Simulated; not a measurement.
Reaction (formal exchange of groups at a B–C bond): `CBC(Cl)Br` + `COC=O` → `CBOC=O` + `CC(Cl)Br`

Isolated molecules relaxed with PBE0-D4/def2-TZVP; ΔE leaves out vibrations. CBS: MP2 limit from def2 TZ/QZ plus the TZ coupled-cluster correction, frozen cores. For Br outer-core shells are correlated without core-valence functions, which leaves a few kJ/mol of doubt a bond. Scalar relativity is left out up to krypton. One conformer a species, not always the lowest. Close contacts that the SMILES don't draw, and that count in the energies: Br···B 2.46 Å in `CBC(Cl)Br`.

```csv
species,SCS-MP2/def2-QZVPP energy (Eh)
`CBC(Cl)Br`,-3136.58236
`COC=O`,-228.74542
`CBOC=O`,-254.17884
`CC(Cl)Br`,-3111.20515
```

(1) Work out ΔE.

Largest T1 diagnostic among the species: 0.015.

Results:

(1) ΔE = (-254.17884) + (-3111.20515) − (-3136.58236) − (-228.74542) = -0.05621 Eh = -1.53 eV. CCSD(T)/CBS gives -1.49 eV.

The D4 term adds +0.05 eV with B3LYP and +0.03 eV with PBE0; it sums over pairs of atoms, weighted by their polarisabilities, and B3LYP, whose exchange is more repulsive, gets the larger term. From PBE to PBE0 (25 % exact exchange), in def2-TZVPP and without D4, ΔE moves by −0.08 eV.

B3LYP here is the variant with VWN-RPA as its local correlation; programs differ in this.

Wall times of runs on species here (8 to 10 atoms): PBE0-D4/def2-TZVPP single point (4 runs), 1.7 to 4.3 s each; PBE0-D4/def2-TZVP vibrational analysis (3 runs), 68 s to 1.9 min each. They ran on 2 to 4 threads of Arm Neoverse V1 or Intel Xeon Platinum 8488C (where recorded). Some hosts were shared, and the program was a development build.
